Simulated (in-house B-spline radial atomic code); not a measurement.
**Ionising Ra6+ with different functionals**

Computed with a B-spline radial code for spherical atoms: four-component Dirac-Coulomb Hamiltonian, Fermi nucleus of rms radius 5.7211 fm, spin-restricted, spherical fractional occupations for the functionals, and exact exchange of hybrids averaged over the configuration. The ionisation energy is the difference of two self-consistent energies, [Xe] 4f14 5d10 6s2 6p2 → [Xe] 4f14 5d10 6s2 6p1, without Breit or QED terms; ε is the level of the shell that loses the electron (mean over j). The electron is taken from both j subshells in proportion to 2j + 1, so the result is a j average, not the step between ground levels.

| method | rung | ΔSCF (eV) | -ε(6p) (eV) |
| --- | --- | --- | --- |
| BHandHLYP | global hybrid | 79.61 | 76.70 |
| B97-1 | global hybrid | ? | ? |
| wB97X | range-separated hybrid | 79.51 | 77.66 |
| CAM-B3LYP | range-separated hybrid | ? | ? |

Q: What does CAM-B3LYP give?

A: ΔSCF 79.82 eV, and -ε(6p) = 76.80 eV.

Q: What does B97-1 give?

A: ΔSCF 79.49 eV, and -ε(6p) = 74.79 eV.

Q: Among the functionals, which spreads more, the ΔSCF values or the orbital energies?

A: The orbital energies: ΔSCF values span about 0.33 eV and the orbital energies 2.88 eV; here energy differences depend much less on the functional than eigenvalues do.

Q: How do they compare with the NIST value?

A: NIST lists 82 eV ± 2 (tabulated theory, ground level to ground level). Errors run from -2.51 to -2.18 eV; all lie within about twice that uncertainty, so the table can't rank the methods.

Timing: 4 timed runs behind this took 2.8 to 7.6 s of wall time each, on one thread (processor not recorded).
